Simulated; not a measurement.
`CC(C)(C)[CH2][AlH][Cl]` + `CCN` → `CCNC(C)(C)C` + `[CH3][AlH][Cl]`  (substitution at a C–C bond)

Gas-phase electronic energies from the program, PBE0-D4/def2-TZVP geometries. CCSD(T)/CBS adds triple-zeta CCSD(T) − MP2 to the extrapolated MP2 energy (def2 sets, frozen cores). Functionals use def2-TZVPP. Each species was taken in one conformer, which may not be the lowest.

| species | LC-ωPBE energy (Eh) |
| --- | --- |
| `CC(C)(C)[CH2][AlH][Cl]` | -900.23049 |
| `CCN` | -135.15017 |
| `CCNC(C)(C)C` | -292.35788 |
| `[CH3][AlH][Cl]` | -743.01815 |

(1) Work out ΔE.

Largest T1 diagnostic among the species: 0.009.

Results:

(1) ΔE = (-292.35788) + (-743.01815) − (-900.23049) − (-135.15017) = 0.00463 Eh = +12.2 kJ/mol. CCSD(T)/CBS gives +12.6 kJ/mol.

In def2-TZVPP, CCSD(T) changes the Hartree–Fock value by +3.1 kJ/mol (the triples alone add +0.1 kJ/mol) and MP2 changes it by +5.1 kJ/mol. At CCSD(T), def2-SVP lies −3.3 kJ/mol from the extrapolated value and def2-TZVPP −0.6 kJ/mol. Leaving LDA and LC-ωPBE aside and taking each functional with its dispersion term where it has one, the values, not all of them listed here, spread over 6.5 kJ/mol, from CAM-B3LYP-D4 to HSE06-D4. LDA lies −5.5 kJ/mol from PBE without D4.

Wall-clock times of runs on species here (7 to 22 atoms): PBE0-D4/def2-TZVPP single point (4 runs), 1.2 to 14 s each on 2 to 3 threads, plus one NVIDIA H100 GPU for 2 of the runs; PBE0-D4/def2-TZVP vibrational analysis (2 runs), 47 to 58 s each on 2 threads. The processor wasn't recorded. Some GPUs were shared, so the times are rough. The program was a development build.
